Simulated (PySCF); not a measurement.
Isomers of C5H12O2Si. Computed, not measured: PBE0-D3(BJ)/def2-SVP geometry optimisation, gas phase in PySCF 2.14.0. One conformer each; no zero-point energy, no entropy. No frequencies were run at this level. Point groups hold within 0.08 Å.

Question: Order them by energy at this level, lowest first, and give relative energies in kcal/mol.
A. `[CH3:1][CH2:2][O:3][C@@H:4]1[CH2:5][O:6][SiH2:7][CH2:8]1` with C1–C2–O3–C4 175°, C2–O3–C4–C5 -168°, O3–C4–C5–O6 -165°, C4–C5–O6–Si7 26°, C5–O6–Si7–C8 -4°, O6–Si7–C8–C4 -18°
B. `[CH2:1]=[CH:2][O:3][SiH2:4][O:5][CH:6]([CH3:7])[CH3:8]` with C1–C2–O3–Si4 -8°, C2–O3–Si4–O5 -175°, O3–Si4–O5–C6 61°, Si4–O5–C6–C7 98°
C. `[CH3:1][CH2:2][O:3][C@@H:4]1[CH2:5][CH2:6][SiH2:7][O:8]1` with C1–C2–O3–C4 -179°, C2–O3–C4–C5 -177°, O3–C4–C5–C6 -75°, C4–C5–C6–Si7 -33°, C5–C6–Si7–O8 13°, C6–Si7–O8–C4 12°
D. `[CH3:1][O:2][SiH:3]([O:4][CH3:5])[CH:6]1[CH2:7][CH2:8]1` with C1–O2–Si3–O4 -54°, O2–Si3–O4–C5 164°, O2–Si3–C6–C7 -32°
E. `[CH3:1][CH2:2][SiH:3]1[O:4][CH2:5][CH2:6][CH2:7][O:8]1` with C1–C2–Si3–O4 58°, C2–Si3–O4–C5 -150°, Si3–O4–C5–C6 48°, O4–C5–C6–C7 -59°, C5–C6–C7–O8 58°

Answer: E (0.0), B (26.2), C (28.7), D (30.0), A (39.2).

Neighbours under 2.5 kcal/mol apart (CCO[C@@H]1CC[SiH2]O1 and CO[SiH](OC)C1CC1) can change places with a better method, another conformer or zero-point energy.

```
              SMILES      E (Eh)  E rel (kcal/mol)  dipole (D)  point group       A, B, C (MHz)
      CC[SiH]1OCCCO1  -636.92483               0.0        1.17            –    2789, 1284, 1164
    C=CO[SiH2]OC(C)C  -636.88313              26.2        1.14           C1  3975, 774.5, 724.4
CCO[C@@H]1CC[SiH2]O1  -636.87902              28.7        0.80           C1   3116, 1086, 995.5
    CO[SiH](OC)C1CC1  -636.87698              30.0        1.07           C1   1997, 1370, 921.8
CCO[C@@H]1CO[SiH2]C1  -636.86237              39.2        2.30           C1  4763, 832.8, 743.0
```

Q: How do the relative energies change in single points at PBE0/pcSseg-1 (no added dispersion term) on the same geometries?

A: 
```
              SMILES  PBE0-D3(BJ)/def2-SVP (kcal/mol)  PBE0/pcSseg-1 (kcal/mol)  shift
      CC[SiH]1OCCCO1                              0.0                       0.0    0.0
    C=CO[SiH2]OC(C)C                             26.2                      24.2   -2.0
CCO[C@@H]1CC[SiH2]O1                             28.7                      28.7    0.0
    CO[SiH](OC)C1CC1                             30.0                      28.6   -1.4
CCO[C@@H]1CO[SiH2]C1                             39.2                      38.9   -0.3
```

Each column counts from its own lowest isomer. The lowest isomer stays, but the order above it changes; the largest shift is 2.0 kcal/mol.

Wall times with 20 atoms in the input: PBE0/pcSseg-1 NMR shielding (5 runs), 40 to 80 s each; PBE0-D3(BJ)/def2-SVP geometry optimisation (5 runs), 2 to 5.1 min each. They ran on one thread of various AMD EPYC and Arm Neoverse processors. This isn't a like-for-like benchmark. The hosts were shared with other jobs.
